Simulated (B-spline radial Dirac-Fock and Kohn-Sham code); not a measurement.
Ionisation of each subshell: Pa⁴⁺

System: protactinium as Pa⁴⁺, configuration [Rn] 5f1, inside a Watson sphere of charge -4 and radius 2.7 Å (a model of the Madelung potential; inside it an electron's potential energy is raised by 21.3 eV); nuclear rms radius 5.6995 fm (A = 231).

The computed values come from a radial finite-basis atomic code: Dirac-Fock energy differences between relaxed states, corrected for Breit and QED terms. The model has no electron correlation. Energies are counted from the vacuum level.

All terms are in eV, carry their sign (relaxation lowers the binding energy) and add up to the binding energy; ⟨r⟩ is the mean radius of the orbital in the initial state.

```
  subshell  −ε (Koopmans)  relaxation    Breit  self-energy  vacuum polarisation  binding energy  ⟨r⟩ (bohr)
    K (1s)       113427.9     -101.93  -461.91      -326.48                80.28        112617.9       0.014
   L1 (2s)        21296.4      -60.31   -56.87       -52.92                12.51         21138.8       0.057
L2 (2p1/2)        20500.9      -66.07   -94.13        -4.31                 1.39         20337.7       0.047
L3 (2p3/2)        16871.3      -60.19   -50.71        -4.80                -0.38         16755.2       0.057
   M1 (3s)         5451.1      -33.28   -11.11       -12.42                 2.92          5397.2       0.149
M2 (3p1/2)         5090.7      -34.85   -18.84        -1.31                 0.36          5036.1       0.141
M3 (3p3/2)         4248.1      -31.63    -9.40        -1.25                -0.12          4205.7       0.159
M4 (3d3/2)         3678.2      -35.30    -8.20         0.82                -0.13          3635.3       0.137
M5 (3d5/2)         3507.6      -34.23    -5.35         0.38                -0.13          3468.2       0.143
   N1 (4s)         1436.0      -14.43    -2.46        -3.27                 0.77          1416.7       0.325
N2 (4p1/2)         1273.1      -14.57    -4.31        -0.27                 0.09          1254.1       0.324
N3 (4p3/2)         1051.9      -12.89    -1.80        -0.26                -0.04          1036.9       0.359
N4 (4d3/2)          790.7      -13.14    -1.27         0.26                -0.04           776.5       0.357
N5 (4d5/2)          749.6      -12.64    -0.60         0.15                -0.04           736.4       0.367
N6 (4f5/2)          405.4      -13.37     0.10         0.22                -0.03           392.3       0.359
N7 (4f7/2)          395.0      -13.11     0.39         0.18                -0.03           382.4       0.364
   O1 (5s)          343.1       -4.94    -0.48        -0.77                 0.19           337.1       0.686
O2 (5p1/2)          277.9       -4.70    -0.85        -0.03                 0.01           272.3       0.715
O3 (5p3/2)          226.5       -4.00    -0.27        -0.02                -0.02           222.2       0.790
O4 (5d3/2)          127.3       -3.41    -0.10         0.08                -0.01           123.9       0.889
O5 (5d5/2)          119.5       -3.21     0.02         0.06                -0.01           116.4       0.916
 O6,7 (5f)          22.60       -1.32     0.11         0.04                -0.01           21.43       1.383
   P1 (6s)          69.93       -0.80    -0.08        -0.16                 0.04           68.92       1.504
P2 (6p1/2)          48.25       -0.73    -0.14         0.00                 0.00           47.38       1.643
P3 (6p3/2)          38.37       -0.53    -0.03         0.00                 0.00           37.81       1.826
```

For the deepest level, K (1s), the Breit terms make up -0.410 % of the binding energy, QED -0.219 % and orbital relaxation -0.091 %.

Spin-orbit splittings: 2p 3582.5 eV, 3p 830.4 eV, 3d 167.1 eV, 4p 217.1 eV, 4d 40.04 eV, 4f 9.94 eV, 5p 50.13 eV, 5d 7.51 eV.
